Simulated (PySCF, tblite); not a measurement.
Isomers of C8H5ClO2S, one GFN2-xTB conformer each. Single-point energies are computed at PBE0/pcSseg-1 (PySCF, gas phase, no added dispersion term), electronic only.

Question: Rank them by PBE0/pcSseg-1 energy, lowest first (kcal/mol).
A. `[CH:1]#[C:2][c:3]1[cH:4][cH:5][cH:6][c:7]([S:8](=[O:9])(=[O:10])[Cl:11])[cH:12]1` with C6–C7–S8–O9 23°
B. `[CH:1]#[C:2][c:3]1[cH:4][cH:5][cH:6][cH:7][c:8]1[S:9](=[O:10])(=[O:11])[Cl:12]` with C7–C8–S9–O10 -135°

Answer: A (0.0), B (4.7).

GFN2-xTB itself gives, in the same order: 0.8, 0.0. GFN2-xTB puts C#Cc1ccccc1S(=O)(=O)Cl lowest instead.

Q: Which frontier levels, dipoles and rotational constants go with these structures?

A: 
```tsv
SMILES	HOMO (eV, PBE0/pcSseg-1)	LUMO (eV)	dipole (D)	A, B, C (MHz)
C#Cc1cccc(S(=O)(=O)Cl)c1	-7.73	-2.23	5.06	1358, 456.0, 407.3
C#Cc1ccccc1S(=O)(=O)Cl	-7.65	-2.25	4.99	1133, 689.4, 525.2
```

Q: What happens when harmonic zero-point energies from GFN2-xTB frequencies are added?

A: 
```json
{"SMILES": "C#Cc1cccc(S(=O)(=O)Cl)c1", "ZPE (kcal/mol)": "66.8", "electronic (kcal/mol)": "0.0", "with ZPE (kcal/mol)": "0.0"}
{"SMILES": "C#Cc1ccccc1S(=O)(=O)Cl", "ZPE (kcal/mol)": "67.0", "electronic (kcal/mol)": "4.7", "with ZPE (kcal/mol)": "4.9"}
```

The zero-point energies span 0.2 kcal/mol. The order is unchanged.

Wall time of the runs with 17 atoms in the input, where recorded: PBE0/pcSseg-1 NMR shielding in PySCF (2 runs), 72 s to 3 min each. They ran on one thread of Arm Neoverse V2 (where recorded). Each time covers all that its run computed. Some hosts were shared with other jobs, which can slow a run.
